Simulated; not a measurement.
Results at the PBE0-D4/def2-TZVP geometry: HOMO energy (PBE0/def2-TZVPP) -8.43 eV; LUMO energy (PBE0/def2-TZVPP) -2.03 eV; HOMO–LUMO gap (ωB97M-V/def2-TZVPP) 10.77 eV.

Each molecule was computed in one conformer, which needn't be the lowest.

(1) Which molecule gave them?
A. `[NH]=[Nb]([NH2])([NH2])[Cl]`
B. `[CH3][Nb](=[NH])([OH])[Cl]`
C. `C[O][Nb]([OH])([OH])([Cl])[Cl]`
D. `[F][Nb]([F])(=[S])[Cl]`

## Answers

(1) C. The others give `[CH3][Nb](=[NH])([OH])[Cl]`: -7.93, -1.81, 10.53; `[NH]=[Nb]([NH2])([NH2])[Cl]`: -7.43, -0.96, 10.59; `[F][Nb]([F])(=[S])[Cl]`: -8.53, -2.97, 9.73.

Wall times of runs on species here: PBE0-D4/def2-TZVP vibrational analysis (3 runs), 67 s to 3 min each. They ran on 4 threads of Arm Neoverse V2 (where recorded). Some shared hosts; development build.
